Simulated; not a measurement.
Values are calculated unless marked as measured or tabulated.
Fm II, configuration [Rn] 5f12 7s1 (the NIST ground configuration).

Level of theory: scalar-relativistic Kohn-Sham, BLYP, spin-unpolarised, spherical densities, finite nucleus; Fermi nuclear charge, rms radius 5.89 fm (estimated from 0.836 A^(1/3) + 0.57 fm) (a radial shooting solver on a logarithmic mesh with Libxc functionals).

Energy parts (Ry):
total: -69387.7380
kinetic: 84779.0358
electron-nucleus: -178542.2810
Hartree: 25478.6369
exchange-correlation: -1103.1297

Orbitals (lengths in bohr, moments of r in powers of bohr; r(max) is where P^2 peaks):
| orbital | occ. | eigenvalue (Ry) | r(max) |
|---|---|---|---|
| 1s | 2 | -10479.22 | 0.006920 |
| 2s | 2 | -2025.411 | 0.04225 |
| 2p | 6 | -1628.382 | 0.03707 |
| 3s | 2 | -524.9449 | 0.1203 |
| 3p | 6 | -416.7950 | 0.1253 |
| 3d | 10 | -334.6901 | 0.1029 |
| 4s | 2 | -140.2425 | 0.2669 |
| 4p | 6 | -105.0372 | 0.2895 |
| 4d | 10 | -73.76011 | 0.2919 |
| 4f | 14 | -42.12448 | 0.2496 |
| 5s | 2 | -32.52468 | 0.5429 |
| 5p | 6 | -21.22603 | 0.6082 |
| 5d | 10 | -10.52038 | 0.6779 |
| 5f | 12 | -0.85420 | 0.8249 |
| 6s | 2 | -4.88723 | 1.140 |
| 6p | 6 | -2.32294 | 1.396 |
| 7s | 1 | -0.70753 | 3.021 |

The highest occupied level is 7s at -9.626 eV. The electron density at the nucleus is 1.369e+07 e/bohr^3 (large components only). Summed over all electrons, <r^2> = 67.18 bohr^2, which gives a Langevin (diamagnetic) susceptibility term of -53.2 x 10^-6 cm^3/mol. For comparison, the ionisation energy in NIST's Atomic Spectra Database is 12.4 eV (semi-empirical). In exact Kohn-Sham theory the highest level is minus the ionisation energy, but local and semilocal functionals leave it too shallow, through self-interaction and a potential that decays too fast; potentials with the right tail come closer.

Beside tabulated values, note that spin-unpolarised runs miss the spin-polarisation part of the exchange energy of open shells, and scalar-relativistic runs lack spin-orbit coupling.

Run time: the run behind this took 0.17 s of wall time on one thread (processor not recorded).
